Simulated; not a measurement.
The same isomerisation along the group O, S, Se.

Calculated with an electronic-structure code (gas phase, PBE0-D4/def2-TZVP geometries, no zero-point term in ΔE). CBS: MP2 limit from def2 TZ/QZ plus the TZ coupled-cluster correction, frozen cores. Functionals use def2-TZVPP. For Se outer-core shells are correlated without core-valence functions, which leaves a few kJ/mol of doubt a bond. Scalar relativity is left out up to krypton.

```
                           reaction  ωB97M-V (kcal/mol)  CCSD(T)/def2-SVP (kcal/mol)  CCSD(T)/CBS(def2) (kcal/mol)
      `C=C1O[SiH2]1` → `C#CO[SiH3]`                 6.4                          1.9                           5.3
      `C=C1[SiH2]S1` → `C#CS[SiH3]`                15.7                         13.6                          14.9
`C=C1[SiH2][Se]1` → `C#C[Se][SiH3]`                17.6                         15.5                          17.2
```

Largest T1 diagnostic: 0.016, for `C=C1O[SiH2]1`.

Wall times of runs on species here (8 atoms): CCSD(T)/def2-SVP single point (6 runs), 1.8 to 7.5 s each; PBE0-D4/def2-TZVP vibrational analysis (6 runs), 81 s to 3.5 min each. They ran on 2 threads of Arm Neoverse V1 or Arm Neoverse V2. The hosts were shared with other jobs. The program was a development build.
